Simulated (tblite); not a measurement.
Compound: C₈H₉OPS.
SMILES with atom numbers: `[O:1]=[P@@:2]1([c:3]2[cH:4][cH:5][cH:6][s:7]2)[CH:8]=[CH:9][CH2:10][CH2:11]1` (hydrogens: H12 on C4; H13 on C5; H14 on C6; H15 on C8; H16 on C9; H17, H18 on C10; H19, H20 on C11)

The geometry is computed with GFN2-xTB (gas phase).

Problem. Give the optimised bond lengths and angles.

Solution. 
```csv
bond,length (Å)
O1=P2,1.465
P2–C3,1.802
C3–C4,1.364
C4–C5,1.410
C5–C6,1.359
C6–S7,1.717
P2–C8,1.813
C8=C9,1.325
C9–C10,1.500
C10–C11,1.529
P2–C11,1.844
C3–S7,1.731
C4–H12,1.075
C5–H13,1.075
C6–H14,1.072
C8–H15,1.077
C9–H16,1.080
C10–H17,1.092
C10–H18,1.094
C11–H19,1.090
C11–H20,1.093
```

A selection of angles:
```csv
angle,degrees
O1–P2–C3,112.5
O1–P2–C8,118.8
O1–P2–C11,117.5
C3–P2–C8,106.2
C3–P2–C11,107.2
C8–P2–C11,92.2
P2–C3–C4,124.8
P2–C3–S7,123.8
C4–C3–S7,111.4
C3–C4–C5,112.8
C4–C5–C6,112.5
C5–C6–S7,112.3
C3–S7–C6,91.0
P2–C8–C9,111.1
C8–C9–C10,117.7
C9–C10–C11,108.2
P2–C11–C10,106.0
```

Torsions: O1–P2–C3–C4 3° (synperiplanar); O1–P2–C8–C9 134° (anticlinal); P2–C8–C9–C10 2° (synperiplanar); C8–C9–C10–C11 -16° (synperiplanar); C9–C10–C11–P2 22° (synperiplanar); O1–P2–C11–C10 -143° (anticlinal).

P2 (phosphoryl phosphorus) has angles from 92.2° to 118.8°. The 5-membered ring P2–C8–C9–C10–C11 has internal angles of 92.2° to 117.7° (sum 535°, against 540° for a flat polygon); it is puckered, 0.11 Å rms from its mean plane, widest ring torsion 22°. The 6 C–C bonds span 1.325 Å (C8=C9, drawn double) to 1.529 Å (C10–C11, drawn single), a spread of 0.204 Å. Of the pairs four or more bonds apart, S7···H18 is among the closest relative to their van der Waals radii: 3.10 Å, 103 % of the sum of Bondi's values. The 5-membered ring C3–C4–C5–C6–S7 has internal angles of 91.0° to 112.8°; it is planar, 0.00 Å rms from its mean plane, widest ring torsion 0°. The C–P distances run from 1.802 Å (P2–C3, drawn single) to 1.844 Å (P2–C11, drawn single), a spread of 0.042 Å.

Point group: C1 (no symmetry element, even within 0.4 Å). Its GFN2-xTB frequencies are all real (lowest 29 cm⁻¹). The numbers are those of one conformer.

Wall-clock times with 20 atoms in the input: GFN2-xTB geometry optimisation, 0.63 s; GFN2-xTB harmonic vibrations run, 1.2 s. They ran on one thread of Arm Neoverse V1. The times give a sense of scale, and aren't a controlled comparison. The hosts were shared with other jobs.
